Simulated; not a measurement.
A set of 12 reactions (ligand exchange), with CCSD(T)/CBS values in kJ/mol:

```csv
reaction,ΔE
`[CH3][W](=[NH])(=[NH])[OH]` + NH₃ → `[NH]=[W](=[NH])([NH2])[OH]` + CH₄,-76.3
`FCO[SiH2][SiH3]` + `[NH2][Sc]([OH])[OH]` → `[NH2][Sc]([OH])[O][SiH3]` + `FCO[SiH3]`,-119.5
`O[SiH2]I` + CH₃SH → `CS[SiH2]I` + H₂O,26.3
`[CH3][Ge]([F])([F])[Br]` + CH₃SH → `C[S][Ge]([CH3])([F])[F]` + HBr,31.0
`C[SiH](F)O[SiH2]O` + `N[SiH](Cl)Cl` → `C[SiH](F)N[SiH](Cl)Cl` + `O[SiH2]O`,54.4
`C[SiH](Cl)Br` + HCl → `C[SiH](Cl)Cl` + HBr,-2.1
`C[Si]SC` + H₂S → `C[Si]S` + CH₃SH,6.2
`CCNBN` + `OC[SiH2]F` → `NBOC[SiH2]F` + `CCN`,-22.2
`CBCO` + HCl → `OCBCl` + CH₄,-101.7
`[SiH3][Al]1[CH2][SiH2]1` + `[OH][GeH]([F])[F]` → `[F][GeH]([F])[O][SiH3]` + `[CH2]1[AlH][SiH2]1`,-80.5
`CO[SiH](N)O[SiH3]` + `FBN[SiH3]` → `FBN([SiH3])[SiH3]` + `CO[SiH](N)O`,59.5
`[OH][Ti]([F])([SH])[Cl]` + CH₃OH → `C[O][Ti]([F])([SH])[Cl]` + H₂O,-28.3
```

Gas-phase electronic energies from the program, PBE0-D4/def2-TZVP geometries. CCSD(T)/CBS is the MP2 limit (def2-TZVPP, def2-QZVPP) plus CCSD(T) − MP2 in def2-TZVPP, frozen cores. This one scheme is used for every species. DFT in def2-TZVPP. B3LYP here is the variant with VWN-RPA as its local correlation; programs differ in this. Elements past krypton have def2 core potentials. For Br, Ge, I, Sc, Ti, W outer-core shells are correlated without core-valence functions, which leaves a few kJ/mol of doubt a bond. Scalar relativity is left out up to krypton. One conformer a species, not always the lowest.

(1) Give the mean, mean absolute and largest difference (level minus CCSD(T)/CBS, kJ/mol) for: PBE-D4, r2SCAN-D4, PBE0-D4, ωB97M-V, B2PLYP, PBE, PBE0, B3LYP, MP2/def2-TZVPP, CCSD/def2-TZVPP, CCSD(T)/def2-TZVPP, HF/def2-QZVPP, MP2/def2-QZVPP, SCS-MP2/def2-QZVPP. (An estimate is asked.)

The largest T1 diagnostic in the set is 0.025, for `[OH][Ti]([F])([SH])[Cl]` (customary mark 0.02).

CCSD(T)/CBS is a level of theory with its own doubt, and the functionals carry their triple-zeta basis error, so these figures describe this set and don't rank the functionals.

Answers

(1) The program gave:
```tsv
level	mean	mean absolute	largest
PBE-D4	3.7	8.3	29.4
r2SCAN-D4	1.7	4.1	9.4
PBE0-D4	3.2	5.4	19.8
ωB97M-V	0.9	2.8	8.5
B2PLYP	0.7	4.3	12.7
PBE	4.9	7.5	31.1
PBE0	4.2	5.6	21.2
B3LYP	2.8	5.8	17.2
MP2/def2-TZVPP	-2.0	2.6	-7.5
CCSD/def2-TZVPP	1.0	3.2	11.1
CCSD(T)/def2-TZVPP	0.3	1.2	6.5
HF/def2-QZVPP	0.7	15.7	-33.4
MP2/def2-QZVPP	-2.2	2.7	-8.4
SCS-MP2/def2-QZVPP	-1.6	4.1	-13.9
```

Wall times of runs on species here (2 to 15 atoms): PBE-D4/def2-TZVPP single point (42 runs), 0.2 to 12 s each on 2 to 4 threads, plus one NVIDIA H100 GPU for 7 of the runs; B97M-V/def2-TZVPP single point (33 runs), 0.55 to 24 s each on 2 to 4 threads, plus one NVIDIA H100 GPU for 2 of the runs; MP2/def2-QZVPP single point (33 runs), 3.9 to 86 s each on 2 to 4 threads, plus one NVIDIA H100 GPU for 8 of the runs; PBE0-D4/def2-TZVP vibrational analysis (32 runs), 0.8 s to 4.7 min each on 2 to 4 threads, plus one NVIDIA H100 GPU for 2 of the runs. They ran on various AMD EPYC, Arm Neoverse and Intel Xeon processors (where recorded). Some hosts and some GPUs were shared, so the times are rough. The program was a development build.
